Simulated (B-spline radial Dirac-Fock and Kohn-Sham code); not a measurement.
## Electron momentum distribution of Fm⁷⁰⁺: Compton profiles

System: Fm⁷⁰⁺, configuration [Ar] 3d10 4s2.

The run's input, task.json:

```json
{"items": [{
  "Z": 100,
  "q": 70,
  "cfg": [[1, 0, 2], [2, 0, 2], [2, 1, 6], [3, 0, 2], [3, 1, 6], [3, 2, 10], [4, 0, 2]],
  "A": 257,
  "rrms": 5.8852,
  "do": ["scatter"],
  "s": [0.0, 0.06, 0.08, 0.1, 0.12, 0.15, 0.18, 0.22, 0.27, 0.33, 0.41, 0.5, 0.61, 0.75, 0.92, 1.13, 1.38, 1.7, 2.09, 2.56, 3.14, 3.85, 4.73],
  "pz": [0, 0.1, 0.14, 0.19, 0.25, 0.34, 0.47, 0.64, 0.87, 1.2, 1.6, 2.2, 3.0, 4.1, 5.6, 7.6, 10.0, 14.0, 19.0, 26.0, 36.0],
  "hv_scatter": [1000, 2000, 20000, 30000, 50000, 100000, 500000, 1000000]
}]}
```

Run with: `python xray_run.py task.json out`

Method: the impulse approximation on Dirac-Fock densities. Computed with a B-spline atomic structure program. pz is in atomic units of momentum; subshell profiles are per electron, for a selection of subshells; open shells are spread over both j values by their weights.

```
 pz  J total  J 1s1/2  J 3d5/2   J 4s1/2
  3   0.7441  0.00645   0.0219    0.0575
4.1   0.7029  0.00644   0.0219    0.0422
5.6   0.6489  0.00642   0.0218    0.0251
7.6   0.5905  0.00639   0.0217    0.0138
 10   0.5316  0.00633   0.0210    0.0117
 14   0.4209  0.00620   0.0185   0.00918
 19   0.2864  0.00599   0.0134   0.00291
 26   0.1675  0.00562  0.00662   0.00135
 36  0.08407  0.00498  0.00193  0.000873
```

Problem. What is the peak value J(0), and which subshell contributes most to it?

Solution. J(0) = 0.8077. The 4s1/2 subshell gives the largest part, 21 %.

Mean momentum ⟨p⟩ by subshell (a.u.): 1s1/2 132, 2s1/2 47.0, 2p1/2 60.4, 2p3/2 45.8, 3s1/2 23.5, 3p1/2 27.7, 3p3/2 23.5, 3d3/2 28.0, 3d5/2 26.8, 4s1/2 14.7.
